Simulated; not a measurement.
The numbers below are computed, except where a source is named.
Removal energies from the bohrium ion Bh4+, [Rn] 5f14 6d3, by Delta-SCF beside the eigenvalue of the level emptied. Level of theory: scalar-relativistic Kohn-Sham, PBE, spin-polarised, spherical densities, finite nucleus; Fermi nuclear charge, rms radius of each element as measured or else 0.836 A^(1/3) + 0.57 fm (a radial shooting solver on a logarithmic mesh with Libxc functionals). Open shells are filled with parallel spins first.

removed from              final configuration  Delta-SCF (eV)  -eigenvalue (eV)
6d                              [Rn] 5f14 6d2          49.125            43.249
5f                              [Rn] 5f13 6d3          87.871            77.844
6p                          [Hg] 5f14 6p5 6d3          91.147            83.882
6s            [Xe] 4f14 5d10 5f14 6s1 6p6 6d3          147.16            138.74

Cost: 5 timed runs behind this took 0.46 to 0.48 s of wall time each (median 0.47 s), on one thread (processor not recorded).
